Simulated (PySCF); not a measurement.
C2F5, SMILES F[C](F)C(F)(F)F (connectivity only; charge and spin as stated), charge +1, multiplicity 1. Heavy atoms are numbered as in [F:1][C:2]([F:3])[C:4]([F:5])([F:6])[F:7].

Coordinates come from a PBE0-D3(BJ)/def2-SVP optimisation. The multiplicity is an assumed one; no other spin state was optimised. The isomer is the one that the SMILES or the coordinates give; other isomers of the formula were not compared.

These are PySCF with M06-2X/def2-TZVP values and carry that method's errors.

ESP charges are fitted to the potential on shells at 1.4 to 2.0 van der Waals radii. Atomic charges (e), one atom of each kind:

| atom | Mulliken | Löwdin | meta-Löwdin | IAO | ESP fit |
|---|---|---|---|---|---|
| F1 | 0.09 | [?] | -0.03 | -0.05 | 0.10 |
| C2 | 0.54 | [?] | 0.83 | 0.87 | 0.55 |
| C4 | 0.49 | [?] | 0.83 | 0.88 | 0.46 |
| F5 | -0.07 | [?] | -0.20 | -0.22 | -0.07 |

Question: Fill in the missing entries. (An estimate is asked for; the answer gives what the named calculation found.)

Answer: 
- F1, Löwdin: 0.50
- C2, Löwdin: -0.21
- C4, Löwdin: -0.73
- F5, Löwdin: 0.31

Question: Give the Mayer and Wiberg (Löwdin basis) orders of the bonds. (An estimate is asked for; the answer gives what the named calculation found.)

Answer: 
| bond | Mayer | Wiberg |
|---|---|---|
| F1–C2 | 1.46 | 2.22 |
| C2–F3 | 1.46 | 2.22 |
| C2–C4 | 0.93 | 0.98 |
| C4–F5 | 1.18 | 1.86 |
| C4–F6 | 1.22 | 1.90 |
| C4–F7 | 1.22 | 1.90 |
